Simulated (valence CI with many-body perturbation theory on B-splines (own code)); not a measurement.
# At LXXXI: calculated level list

Calculated by configuration interaction combined with many-body perturbation theory (CI+MBPT): three valence electrons over a frozen Dirac-Fock core [He], a basis of 11 s, 11 p, 10 d, 8 f, 5 g, 2 h functions for each j, with the one-electron correlation potential Σ1, the two-electron term Σ2, the three-electron term Σ3, Breit, model QED; selected CI, second order for the rest, scaled by the run's own slope (own B-spline code, finite nucleus).

No measured spectrum was set against this ion. As an estimate, large intervals hold to a few tenths of a per cent, small ones and those within an open d or f shell to about a per cent.

Levels 91 to 135 of 208, with energies above the lowest level, (2s^2 2p1/2) J=1/2. "Leading %" is the weight of the configuration and term that name the level; weights of strongly mixed levels are sums over their largest components and can fall short, so below about 35 % the name and the second component can differ from the true leading terms, or belong to a minority configuration. In the jj column 3d3/2^4 stands for four electrons in 3d with j = 3/2. Lifetimes count E1, E2, E3, M1 and M2 decay at the calculated energies, and are blank where another channel may lead or the interval is too uncertain; long ones can be off by a factor of two.

```tsv
No.	Configuration	Term	J	E (eV)	Leading %	Lifetime	Leading jj	g
91	2p²3p	²P°	1/2	19202	86	1.29 fs	2p1/2 2p3/2 3p3/2 (99 %)	0.599
92	2p²3d	²G	7/2	19206	57	6.33 fs	2p1/2 2p3/2 3d3/2 (100 %)	0.980
93	2p²3d	²D	5/2	19225	38	265 as	2p1/2 2p3/2 3d3/2 (100 %)	1.102
94	2p²3d	²D	3/2	19231	47	260 as	2p1/2 2p3/2 3d3/2 (100 %)	1.088
95	2p²3d	²P	1/2	19244	40	248 as	2p1/2 2p3/2 3d3/2 (100 %)	1.542
96	2p²3d	⁴D	7/2	19393	47	8.13 fs	2p1/2 2p3/2 3d5/2 (100 %)	1.286
97	2p²3d	²G	9/2	19410	66	16.7 fs	2p1/2 2p3/2 3d5/2 (100 %)	1.152
98	2p²3d	²P	3/2	19414	42	464 as	2p1/2 2p3/2 3d5/2 (100 %)	1.301
99	2p²3d	²F	5/2	19416	44	386 as	2p1/2 2p3/2 3d5/2 (100 %)	1.111
100	2p²3d	²D	5/2	19435	54	239 as	2p1/2 2p3/2 3d5/2 (100 %)	1.255
101	2p²3d	²F	7/2	19442	71	222 as	2p1/2 2p3/2 3d5/2 (100 %)	1.117
102	2p²3d	²D	3/2	19454	58	325 as	2p1/2 2p3/2 3d5/2 (100 %)	0.950
103	2p²3d	²P	1/2	19460	56	314 as	2p1/2 2p3/2 3d5/2 (100 %)	1.245
104	2s²4s	²S	1/2	19907	98	2.58 fs	2s^2 4s (98 %)	1.987
105	2s²4p	²P°	1/2	19951	98	4.60 fs	2s^2 4p1/2 (98 %)	0.650
106	2s2p4s	⁴P°	1/2	20134	77	2.80 fs	2s 2p1/2 4s (100 %)	2.200
107	2s2p4s	⁴P°	3/2	20170	57	2.69 fs	2s 2p1/2 4s (99 %)	1.512
108	2s2p4p	⁴D	1/2	20174	66	2.37 fs	2s 2p1/2 4p1/2 (100 %)	0.397
109	2s2p4s	²P°	1/2	20181	88	2.84 fs	2s 2p1/2 4s (100 %)	0.824
110	2s2p4p	⁴D	3/2	20209	38	1.59 fs	2s 2p1/2 4p1/2 (100 %)	1.068
111	2s2p4p	⁴P	1/2	20225	41	2.74 fs	2s 2p1/2 4p1/2 (100 %)	1.741
112	2s²4p	²P°	3/2	20294	98	8.17 fs	2s^2 4p3/2 (98 %)	1.323
113	2s²4d	²D	3/2	20320	98	724 as	2s^2 4d3/2 (98 %)	0.788
114	2s²4d	²D	5/2	20410	98	806 as	2s^2 4d5/2 (98 %)	1.189
115	2s²4f	²F°	5/2	20424	98	1.54 fs	2s^2 4f5/2 (98 %)	0.845
116	2s²4f	²F°	7/2	20466	98	1.61 fs	2s^2 4f7/2 (98 %)	1.132
117	2s2p4p	⁴P	3/2	20521	30	3.59 fs	2s 2p1/2 4p3/2 (100 %)	1.360
118	2p²4s	⁴P	1/2	20527	36	2.48 fs	2p1/2^2 4s (80 %)	1.864
119	2s2p4d	⁴F°	3/2	20544	58	1.33 fs	2s 2p1/2 4d3/2 (100 %)	0.686
120	2s2p4p	²D	5/2	20558	42	8.57 fs	2s 2p1/2 4p3/2 (100 %)	1.303
121	2s2p4p	²D	3/2	20559	39	2.25 fs	2s 2p1/2 4p3/2 (100 %)	1.270
122	2p²4p	²P°	1/2	20566	38	635 as	2p1/2^2 4p1/2 (81 %)	0.616
123	2s2p4p	²P	1/2	20567	37	1.82 fs	2s 2p1/2 4p3/2 (81 %)	1.472
124	2s2p4d	⁴F°	5/2	20579	38	2.25 fs	2s 2p1/2 4d3/2 (100 %)	0.988
125	2s2p4d	²D°	3/2	20586	27	693 as	2s 2p1/2 4d3/2 (100 %)	1.028
126	2s2p4d	⁴D°	1/2	20593	43	1.05 fs	2s 2p1/2 4d3/2 (82 %)	0.495
127	2s2p4d	⁴D°	5/2	20636	28	802 as	2s 2p1/2 4d5/2 (100 %)	1.234
128	2s2p4f	⁴G	5/2	20647	44	1.56 fs	2s 2p1/2 4f5/2 (100 %)	0.840
129	2s2p4d	²F°	7/2	20672	42	797 as	2s 2p1/2 4d5/2 (100 %)	1.214
130	2s2p4d	²F°	5/2	20676	37	803 as	2s 2p1/2 4d5/2 (100 %)	1.148
131	2s2p4d	²P°	3/2	20678	39	811 as	2s 2p1/2 4d5/2 (100 %)	1.144
132	2s2p4f	⁴G	7/2	20685	37	1.58 fs	2s 2p1/2 4f5/2 (99 %)	0.971
133	2s2p4f	⁴G	5/2	20686	30	1.56 fs	2s 2p1/2 4f5/2 (100 %)	0.902
134	2s2p4f	⁴F	3/2	20687	46	1.55 fs	2s 2p1/2 4f5/2 (100 %)	0.673
135	2s2p4f	²G	7/2	20690	28	1.62 fs	2s 2p1/2 4f7/2 (99 %)	1.137
```

The run behind this took 77 s (wall time) on one thread of Arm Neoverse V2. The host was shared with other jobs.
